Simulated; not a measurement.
Reactions of CH$_{5}$AlClN (`C[NH][AlH][Cl]`).

Calculated with an electronic-structure code (gas phase, PBE0-D4/def2-TZVP geometries, no zero-point term in ΔE). CCSD(T)/CBS is the MP2 limit (def2-TZVPP, def2-QZVPP) plus CCSD(T) − MP2 in def2-TZVPP, frozen cores. This one scheme is used for every species. DFT in def2-TZVPP. Each species was taken in one conformer, which may not be the lowest.

```tsv
reaction	CCSD(T)/CBS(def2) (kcal/mol)
`C[NH][AlH][Cl]` + `CC(C)N` → `CC(C)[NH][AlH][Cl]` + CH₃NH₂	0.2
`C[NH][AlH][Cl]` + `N=C=O` → `O=C=[N][AlH][Cl]` + CH₃NH₂	-11.2
`C[NH][AlH][Cl]` + `[CH3][Al]([OH])[OH]` → `C[O][Al]([CH3])[OH]` + `[NH2][AlH][Cl]`	4.6
`C[NH][AlH][Cl]` + `N=C=CO` → `COC=C=N` + `[NH2][AlH][Cl]`	?
`C[NH][AlH][Cl]` + `N[SiH3]` → `[SiH3][NH][AlH][Cl]` + CH₃NH₂	-2.2
```

(1) Fill in the missing values. (An estimate is asked.)

Largest T1 diagnostic: 0.018, for `N=C=O`.

## Answers

(1) The calculation gave: `C[NH][AlH][Cl]` + `N=C=CO` → `COC=C=N` + `[NH2][AlH][Cl]`: 0.0 kcal/mol.

Wall-clock times of runs on species here: PBE0-D4/def2-TZVP vibrational analysis (12 runs), 15 s to 4.2 min each. They ran on 2 to 4 threads of various AMD EPYC and Arm Neoverse processors (where recorded). Some shared hosts; development build.
